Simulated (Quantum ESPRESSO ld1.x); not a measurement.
The run below uses ld1.x (Quantum ESPRESSO 7.5).

```
 &input
    atom='Mo',
    iswitch=1,
    rel=1,
    lsd=1,
    dft='PZ',
    config='[Ar] 3d10 4s1',
    verbosity='high',
    prefix='ld1',
    max_out_wfc=37,
    file_charge='ld1.rho',
 /
```

Standard output:

```
     Program LD1 v.7.5 starts

     --------------------------- All-electron run ----------------------------

     scalar relativistic calculation

     atomic number is 42.00
     dft =PZ   lsd =1 sic =0 latt =0  beta=0.20 tr2=1.0E-14
     Exchange-correlation= PZ
                           (   1   1   0   0   0   0   0)
     mesh =2043 r(mesh) =  99.31835 a.u. xmin = -8.00 dx = 0.00800
     1 Ry =  13.60569312 eV, c = 137.03599908

     n l     nl                  e(Ry)          e(Ha)          e(eV)
     1 0     1S 1( 1.00)   -1475.837519146    -737.918759573 -20079.7923849
     2 0     2S 1( 1.00)    -225.929555865    -112.964777932  -3073.9282045
     2 1     2P 1( 3.00)    -204.353420385    -102.176710192  -2780.3699264
     3 0     3S 1( 1.00)     -54.568786927     -27.284393464   -742.4461690
     3 1     3P 1( 3.00)     -47.468766332     -23.734383166   -645.8454676
     3 2     3D 1( 5.00)     -35.916376416     -17.958188208   -488.6671956
     4 0     4S 1( 1.00)     -21.652990111     -10.826495055   -294.6039386
     1 0     1S 2( 1.00)   -1475.811730737    -737.905865369 -20079.4415157
     2 0     2S 2( 1.00)    -225.912272752    -112.956136376  -3073.6930558
     2 1     2P 2( 3.00)    -204.336158296    -102.168079148  -2780.1350637
     3 0     3S 2( 1.00)     -54.536099563     -27.268049781   -742.0014348
     3 1     3P 2( 3.00)     -47.433642088     -23.716821044   -645.3675780
     3 2     3D 2( 5.00)     -35.879625489     -17.939812745   -488.1671738
     4 0     4S 2( 0.00)     -21.382955443     -10.691477721   -290.9299298

     final scf error:  1.0E-14 reached in  20 iterations

     Etot =   -7974.604290 Ry,   -3987.302145 Ha, -108500.018750 eV
     Total magnetization:    1.00 Bohr mag.

     Ekin =    8223.818727 Ry,    4111.909363 Ha,  111890.753894 eV
     Encl =  -18620.128113 Ry,   -9310.064056 Ha, -253339.749011 eV
     Eh   =    2642.787370 Ry,    1321.393685 Ha,   35956.953944 eV
     Exc  =    -221.082274 Ry,    -110.541137 Ha,   -3007.977578 eV

     normalization and overlap integrals

     s(1S/1S) =  1.000000  <r> =   0.0352  <r2> =    0.0017  r(max) =   0.0229
     s(1S/2S) = -0.009013
     s(1S/3S) = -0.003668
     s(1S/4S) = -0.001784
     s(2S/2S) =  1.000000  <r> =   0.1538  <r2> =    0.0279  r(max) =   0.1298
     s(2S/3S) = -0.002214
     s(2S/4S) = -0.001039
     s(2P/2P) =  1.000000  <r> =   0.1339  <r2> =    0.0219  r(max) =   0.1038
     s(2P/3P) = -0.001814
     s(3S/3S) =  1.000000  <r> =   0.4260  <r2> =    0.2076  r(max) =   0.3823
     s(3S/4S) = -0.000668
     s(3P/3P) =  1.000000  <r> =   0.4261  <r2> =    0.2108  r(max) =   0.3762
     s(3D/3D) =  1.000000  <r> =   0.4061  <r2> =    0.1970  r(max) =   0.3180
     s(4S/4S) =  1.000000  <r> =   0.9586  <r2> =    1.0300  r(max) =   0.9142
     s(1S/1S) =  1.000000  <r> =   0.0352  <r2> =    0.0017  r(max) =   0.0229
     s(1S/2S) = -0.009013
     s(1S/3S) = -0.003669
     s(1S/4S) = -0.001792
     s(2S/2S) =  1.000000  <r> =   0.1538  <r2> =    0.0279  r(max) =   0.1298
     s(2S/3S) = -0.002215
     s(2S/4S) = -0.001044
     s(2P/2P) =  1.000000  <r> =   0.1339  <r2> =    0.0219  r(max) =   0.1038
     s(2P/3P) = -0.001816
     s(3S/3S) =  1.000000  <r> =   0.4258  <r2> =    0.2073  r(max) =   0.3823
     s(3S/4S) = -0.000671
     s(3P/3P) =  1.000000  <r> =   0.4257  <r2> =    0.2104  r(max) =   0.3762
     s(3D/3D) =  1.000000  <r> =   0.4054  <r2> =    0.1961  r(max) =   0.3180
     s(4S/4S) =  1.000000  <r> =   0.9570  <r2> =    1.0275  r(max) =   0.9069

     ------------------------ End of All-electron run ------------------------
```

Run on one thread of a shared host, so times are rough (Intel(R) Xeon(R) Processor @ 2.60GHz): 0.7 s of CPU time, 0.74 s wall, 20 iterations on 2043 mesh points.
